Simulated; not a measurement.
hydrogen cyanide (CHN), singlet, geometry from GFN2-xTB.

The input:
Input:
```yaml
crystal:
  periodic: [false, false, false]
  atoms:
    - {symbol: C, position_ang: [-0.00000000, -0.00000000, -0.49321914]}
    - {symbol: N, position_ang: [0.00000000, 0.00000000, 0.64442884]}
    - {symbol: H, position_ang: [-0.00000000, -0.00000000, -1.55168705]}
basis:
  gaussian:
    orbitals: cc-pVDZ
magnetization: {spin_polarized: false}
correlation: {method: ccsd_t}
```

Question: Estimate the number of basis functions that the program with CCSD(T)/cc-pVDZ returns for this input.

Answer: 33

Question: What is the computed T1 diagnostic (CCSD(T)/cc-pVDZ)?

Answer: 0.013
